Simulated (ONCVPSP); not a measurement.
# nobelium (No): one change to an ONCV potential, before and after

```
Element                 : No (Z = 102)
Generator               : ONCVPSP 4.0.1
Type                    : optimised norm-conserving Vanderbilt (ONCV)
Functional              : PBEsol
Relativity              : fully relativistic
Frozen core             : [Xe] 4f14 5d10
Valence charge          : 24
Reference configuration : 5f14 6s2 6p6 7s1 (charge +1)
Partial waves           : 6s+7s: rc 2.30 bohr, ncon 3, nbas 8, qcut 6.3 1/bohr, 2 projectors; 6p: rc 2.35 bohr, ncon 4, nbas 9, qcut 5.2 1/bohr, 2 projectors, debl 3.4 Ha; d scattering state at 0.22 Ha: rc 1.95 bohr, ncon 4, nbas 7, qcut 4.9 1/bohr, 2 projectors, debl 2.4 Ha; 5f: rc 0.85 bohr, ncon 4, nbas 8, qcut 12.9 1/bohr, 1 projector
Local potential         : polynomial inside 0.60 bohr (lpopt 4, dvloc0 0 Ha)
Core correction         : polynomial model core, fcfact 0.65
```

Open shells are filled in proportion to 2j + 1.

In the d channel the program set the typed energies aside and used 0.050, 2.450 Ha (j = l + 1/2; the other j can differ).

All-electron outer shells of the reference configuration (PBEsol, scalar-relativistic, ld1.x):

```csv
shell,level (eV),outermost node (bohr),outermost maximum (bohr)
6s,-71.19,0.64,1.09
6p,-32.73,0.73,1.35
5f,-12.84,0.36,0.79
7s,-9.78,1.44,2.93
```

Change: f: rc 1.18.

Cutoffs: the cutoffs (Ha) at which the residual kinetic energy of the hardest occupied pseudo-wave falls to 1 and 0.1 mHa per electron; they do not see the model core or the augmentation charge, which bear on the density cutoff. Errors are all-electron minus pseudo energies relative to the spin-unpolarised reference configuration.

Task: How do hardness, ghosts and transferability respond?

Result: The potential gets softer (230 Ha and 368 Ha → 73 Ha and 82 Ha); both files keep a bound ghost (d, p, s); of the 4 tests that both files solve, the error grows in 0 and shrinks in 1 by more than 15 % and 0.3 meV (median size 15.6 → 10.8 meV). A larger radius leaves more room for a smooth pseudo-wave, so fewer plane waves are needed.

| quantity | base | changed |
| --- | --- | --- |
| cutoff, loose | 230 Ha | 73 Ha |
| cutoff, tight | 368 Ha | 82 Ha |
| loose cutoff by channel | s 11 Ha, p 9.6 Ha, f 230 Ha | s 11 Ha, p 9.6 Ha, f 73 Ha |
| bound ghosts | s, p3/2, d5/2, p1/2, d3/2 | s, p3/2, d5/2, p1/2, d3/2 |
| GHOST(+) flags under 300 eV | s at 13.2 eV, p3/2 at 155.1 eV | s at 13.2 eV, p3/2 at 155.1 eV |
| error for 5f14 6s2 6p6 7s2, meV [ΔE -6.93 eV] | -0.4 | -0.4 |
| error for 5f14 6s2 6p6 7s0, meV [ΔE 12.87 eV] | +0.1 | 0.0 |
| error for 5f13 6s2 6p6 7s0, meV [ΔE 41.22 eV] | +31 | +21 |
| error for 5f14 6s2 6p5 7s2, meV [ΔE 26.08 eV] | -31 | -29 |
| s: phases at 2.33 bohr within 0.05 rad from the reference energy up to (Ha; the scan ends near 5) | 0.4 | 0.4 |
| p3/2: phases at 2.38 bohr within 0.05 rad from the reference energy up to (Ha; the scan ends near 5) | 4.7 | 4.7 |
| p1/2: phases at 2.38 bohr within 0.05 rad from the reference energy up to (Ha; the scan ends near 5) | 4.7 | 4.7 |
| d5/2: phases at 1.98 bohr within 0.05 rad from the reference energy up to (Ha; the scan ends near 5) | 4.6 | 4.6 |
| d3/2: phases at 1.98 bohr within 0.05 rad from the reference energy up to (Ha; the scan ends near 5) | 4.5 | 4.5 |
| rms error of d²Exc/dni dnj with the model core, mHa | 2.18 | 2.22 |

 A true bound ghost makes a file unfit for plane-wave use even where its test errors are small: the radial tests pick states by their node count and pass the ghost by.

Cost: of two timed runs behind this, the shorter took 13 s of wall time and the longer 16 s, on one thread (processor not recorded).
